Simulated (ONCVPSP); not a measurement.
# Cutoff test, strontium (Sr), ONCV

| Property | Result |
| --- | --- |
| Element | Sr |
| Generator | ONCVPSP 4.0.1 |
| Type | optimised norm-conserving Vanderbilt (ONCV) |
| Functional | PBEsol |
| Relativity | scalar-relativistic |
| Frozen core | [Ar] 3d10 |
| Valence charge | 10 |
| Reference configuration | 4s2 4p6 5s2 |
| Partial waves | 4s+5s: rc 1.95 bohr, ncon 3, nbas 6, qcut 4.7 1/bohr, 2 projectors; 4p: rc 1.45 bohr, ncon 3, nbas 7, qcut 5.4 1/bohr, 2 projectors, debl 2.7 Ha; d scattering state at 0.29 Ha: rc 1.90 bohr, ncon 3, nbas 7, qcut 5 1/bohr, 3 projectors, debl 3.7 Ha |
| Local potential | polynomial inside 1.30 bohr (lpopt 1, dvloc0 2 Ha) |
| Core correction | none |

In the d channel the program set the typed energies aside and used 0.050, 3.750, 7.450 Ha.

Task: For each optimised wave give the share of its norm inside rc, the residual kinetic energy above qcut (Ha) and the cutoffs (Ha) for errors of 10, 1, 0.1 and 0.01 mHa per electron.

Result:

| wave | norm inside rc | residual KE | 10 mHa | 1 mHa | 0.1 mHa | 0.01 mHa |
| --- | --- | --- | --- | --- | --- | --- |
| 4s | 0.890 | 1.3e-04 | 5.5 | 8.8 | 12.5 | 38.2 |
| 5s | 0.040 | 6.4e-05 | 2.4 | 7.8 | 10.8 | 20.5 |
| 4p | 0.468 | 1.3e-03 | 5.7 | 15.8 | 73.9 | not reached |
| p projector 2 | 0.078 | 1.5e-03 | 6.8 | 15.8 | 35.7 | 82.4 |
| d projector 1 | 0.404 | 2.1e-04 | 7.8 | 10.7 | 15.4 | 51.5 |
| d projector 2 | 0.164 | 6.1e-03 | 11.8 | 23.5 | 62.9 | 88.8 |
| d projector 3 | 0.107 | 9.7e-02 | 14.9 | 19.7 | 45.7 | 92.2 |

The occupied waves need 16 Ha and 74 Ha for 1 and 0.1 mHa.

Timing: the ONCVPSP run behind this took 2.9 s of wall time on one thread (processor not recorded).
